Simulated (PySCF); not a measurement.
Isomers of C7H7OPS, one conformer each; single-point electronic energies without zero-point terms and without any empirical dispersion term.

Computed with PySCF at PBE0/pcSseg-1, non-relativistic, each on one gas-phase PBE0-D3(BJ)/def2-SVP geometry that isn't relaxed in the solvent. The solvent is an IEF-PCM continuum (cavity from Bondi-type radii × 1.2). Specific hydrogen bonds and non-electrostatic terms are outside this model.

| isomer | relative energy, gas (kcal/mol) | dipole (D) |
| --- | --- | --- |
| `CSC1=CP=C(C=O)C=C1` | 0.0 | 5.92 |
| `CSc1cccpc1C=O` | 4.3 | 5.92 |

**Question.** How do the relative energies look in cyclohexane (ε = 2.017)?

**Answer.** 
| isomer | relative energy, solvent (kcal/mol) | E(solvent) − E(gas) (kcal/mol) | dipole in solvent (D) |
| --- | --- | --- | --- |
| `CSC1=CP=C(C=O)C=C1` | 0.0 | -3.3 | 6.76 |
| `CSc1cccpc1C=O` | 4.5 | -3.1 | 6.79 |

The order is unchanged. Conformers: `[CH3:1][S:2][c:3]1[cH:4][cH:5][c:6]([CH:7]=[O:8])[p:9][cH:10]1` with C1–S2–C3–C4 -1°, C5–C6–C7–O8 179°; `[CH3:1][S:2][c:3]1[cH:4][cH:5][cH:6][p:7][c:8]1[CH:9]=[O:10]` with C1–S2–C3–C4 0°, P7–C8–C9–O10 1°. `CSC1=CP=C(C=O)C=C1` gains most from the continuum. The gains span 0.2 kcal/mol, the gas-phase energies 4.3 kcal/mol.

Time and hardware: 4 timed runs behind this (PBE0/pcSseg-1 NMR shielding; inputs of 17 atoms) took 46 to 49 s of wall time each, on one thread of Arm Neoverse V1 or Arm Neoverse V2. The hosts were shared, so the times are rough.
